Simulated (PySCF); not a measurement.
Geometry:
```json
{"atom": "Ni1", "x (Å)": "0.010", "y (Å)": "0.005", "z (Å)": "0.064"}
{"atom": "H2", "x (Å)": "-0.108", "y (Å)": "0.261", "z (Å)": "1.589"}
{"atom": "C3", "x (Å)": "1.754", "y (Å)": "-0.066", "z (Å)": "-0.110"}
{"atom": "O4", "x (Å)": "2.913", "y (Å)": "-0.096", "z (Å)": "-0.117"}
{"atom": "C5", "x (Å)": "-0.797", "y (Å)": "1.436", "z (Å)": "-0.551"}
{"atom": "O6", "x (Å)": "-1.348", "y (Å)": "2.413", "z (Å)": "-0.847"}
{"atom": "C7", "x (Å)": "-0.853", "y (Å)": "-1.517", "z (Å)": "-0.068"}
{"atom": "O8", "x (Å)": "-1.432", "y (Å)": "-2.522", "z (Å)": "-0.044"}
```

Total charge -1.

Geometry: PBE0-D3(BJ)/def2-SVP; GIAO absolute shieldings from PySCF, gas phase, non-relativistic, averaged over equivalent atoms.

At B3LYP/pcSseg-1 (pcSseg-2 on Ni) (180 basis functions, 18 s wall time on 1 thread of an Arm Neoverse V2, shared host):
```tsv
atoms	σ (ppm)
Ni1	-1482.1
H2	32.11
C3/C5/C7	-50.3
O4/O6/O8	-73.8
```

Q: What do these become at PBE/pcSseg-1 (pcSseg-2 on Ni)?

A: 
```csv
atoms,σ at PBE/pcSseg-1 (pcSseg-2 on Ni),change
Ni1,-1166.9,+315.2
H2,32.22,+0.11
C3/C5/C7,-37.1,+13.2
O4/O6/O8,-64.0,+9.8
```

The largest change is at Ni1 (Ni bonded to 3 C, H). Cost: 180 basis functions, 49 s wall time on 1 thread of an Arm Neoverse V2, shared host.
